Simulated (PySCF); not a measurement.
Two species compared at the same levels of theory.

First species: C₅H₉N₂O (charge +1).
InChI=1S/C5H8N2O/c1-7-4-6-3-5(7)8-2/h3-4H,1-2H3/p+1

Second species: 2-chloroethyl ethyl ether, C4H9ClO.
SMILES: `CCOCCCl`

Levels: PBE0/def2-SVPD for HOMO energy, LUMO energy, HOMO–LUMO gap, static isotropic polarisability and electronic spatial extent ⟨r²⟩ about the centre of nuclear charge; TDDFT PBE0/def2-SVPD for lowest singlet excitation; TDA PBE0/def2-SVPD for lowest triplet excitation (Tamm–Dancoff); GFN2-xTB for rotational constant A and rotational constant C. Geometries: GFN2-xTB. Each structure is a single optimised conformer of the isolated species, non-relativistic unless stated. Electronic properties by PySCF.

The conformers computed, where there is a choice (atom-mapped SMILES and torsion angles):
- `[CH3:1][O:2][c:3]1[cH:4][nH:5][cH:6][n+:7]1[CH3:8]`: C1–O2–C3–C4 0°
- `[CH3:1][CH2:2][O:3][CH2:4][CH2:5][Cl:6]`: C1–C2–O3–C4 71°, C2–O3–C4–C5 172°, O3–C4–C5–Cl6 180°

Q: Which has the higher rotational constant A?

A: The second: 9.519 GHz against 3.351 GHz, a difference of 6.168 GHz.

Q: Which has the higher static isotropic polarisability?

A: The first: 71.0 au against 69.9 au, a difference of 1.1 au.

Q: Which of the two has the higher HOMO energy, and by how much?

A: The second: -7.73 eV against -11.35 eV, a difference of 3.62 eV.

Q: Which of the two has the higher HOMO–LUMO gap, and by how much?

A: The second: 8.27 eV against 6.26 eV, a difference of 2.01 eV.

Q: Which has the higher rotational constant C?

A: The first: 1.259 GHz against 0.935 GHz, a difference of 0.324 GHz.

Q: Which of the two has the higher LUMO energy, and by how much?

A: The second: 0.54 eV against -5.09 eV, a difference of 5.63 eV.

Q: Which of the two has the higher S1 energy, and by how much?

A: The second: 7.03 eV against 5.51 eV, a difference of 1.52 eV.

Q: Which of the two has the higher T1 energy, and by how much?

A: The second: 6.75 eV against 3.96 eV, a difference of 2.79 eV.

On the first: S1 lies 0.75 eV below the HOMO–LUMO gap; its leading configuration is HOMO→LUMO, weight 0.97. The vertical singlet–triplet gap S1 − T1 is 1.55 eV (TDDFT singlet less Tamm–Dancoff triplet; S1: HOMO→LUMO, weight 0.97; T1: HOMO→LUMO, weight 0.94).

On the second: S1 lies 1.24 eV below the HOMO–LUMO gap; its leading configuration is HOMO→LUMO, weight 0.97. The vertical singlet–triplet gap S1 − T1 is 0.28 eV (TDDFT singlet less Tamm–Dancoff triplet; S1: HOMO→LUMO, weight 0.97; T1: HOMO−1→LUMO, weight 0.44, beside HOMO→LUMO, weight 0.25).

Of two timed runs behind this (TDDFT PBE0/def2-SVPD; inputs of 15 to 17 atoms), the shorter took 21 s of wall time and the longer 40 s, on one thread of Arm Neoverse V1 or Arm Neoverse V2. The hosts were shared with other jobs, which can slow a run.
